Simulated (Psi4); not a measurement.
Input for Psi4:
```
memory 2 GB

molecule {
1 1
S     0.10558214   -0.00190789    0.04613646
H    -0.31822157    0.99705449   -0.76565970
H    -0.35082551   -0.98045104   -0.77282250
H    -1.02026722    0.01392277    0.80029891
}

set {
  basis 6-311g**
}

energy('ccsd(t)')
print_variables()
```

Q: What total energy does CCSD(T)/6-311G** (Psi4) give?

A: -399.2793 Eh

Q: Estimate the nuclear repulsion energy that CCSD(T)/6-311G** returns for this input.

A: 19.5458 Eh
